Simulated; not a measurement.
Be IV, 1 electrons, occupied as 2s1 (not the ground configuration).

Method: Dirac Kohn-Sham, BP86, spin-unpolarised, spherical densities, finite nucleus; Fermi nuclear charge, rms radius 2.519 fm; computed with a radial shooting solver on a logarithmic mesh with Libxc functionals.

Energy parts (eV):
part                    energy
total                  -54.474
kinetic                 54.110
electron-nucleus      -108.561
Hartree                  8.241
exchange-correlation    -8.264

Orbitals (lengths in bohr, moments of r in powers of bohr; r(max) is where P^2 peaks):
orbital  occ.  eigenvalue (eV)  <r^2>  r(max)  <r^4>    <r>  small-component weight
2s1/2       1         -48.2671  2.584   1.296  10.91  1.490                5.29e-05

The highest occupied level is 2s1/2 at -48.267 eV. The electron density at the nucleus is 2.576 e/bohr^3. Summed over all electrons, <r^2> = 2.584 bohr^2, which gives a Langevin (diamagnetic) susceptibility term of -2.05 x 10^-6 cm^3/mol. The density falls to 0.001 e/bohr^3 at r = 2.69 bohr.

Time and hardware: the calculation behind this took 0.03 s of wall time on one thread (processor not recorded).
